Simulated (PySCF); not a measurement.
## Computed properties of Al(H)2(F)(AsH3) (AlAsFH5), SMILES [AsH3].[F][AlH2] (of its parts, which are bonded in the computed structure), neutral, multiplicity 1

Al(H)2(F)(AsH3) (AlAsFH5), SMILES [AsH3].[F][AlH2] (of its parts, which are bonded in the computed structure), neutral, multiplicity 1. Geometry: B3LYP-D3(BJ)/def2-SVP. One conformer was computed; it need not be the lowest. All values are computed for the isolated molecule unless a solvent is named; none is compared with measurement here.

**Structure.** The optimised structure has Cs symmetry. All 18 harmonic modes at B3LYP-D3(BJ)/def2-SVP (PySCF) are real, so it is a minimum.

**Vibrations.** The strongest infrared lines (harmonic, unscaled, degenerate partners summed) lie at 677 cm⁻¹ (631 km/mol, H 90 %), 1929 cm⁻¹ (268 km/mol, H 95 %), 829 cm⁻¹ (194 km/mol, Al 37 %, F 35 %, H 28 %). The softest mode is at 64 cm⁻¹ and the zero-point energy is 25.3 kcal/mol.

**Electronic structure.** M06-2X/def2-TZVPD (PySCF) places the frontier levels at -9.23 and -0.11 eV, a gap of 9.12 eV, and gives a dipole moment of 4.23 D and a mean polarisability of 63.6 bohr³.

**Excitations.** TDA-M06-2X/def2-SVPD (PySCF) has S1 at 6.49 eV (191 nm, f = 0.002, weak); the most intense of the 10 singlets computed lies at 8.19 eV (f = 0.43). T1 (TDA) is at 6.12 eV, 0.37 eV under S1. No vertical singlet excitation falls in the visible range (under 3.1 eV).

**NMR.** GIAO shifts at KT2/pcSseg-1 (PySCF) (non-relativistic, atoms alike by connectivity averaged): ¹H from 3.7 to 5.1 ppm against TMS; ¹⁹F at -226.2 ppm against CFCl3.
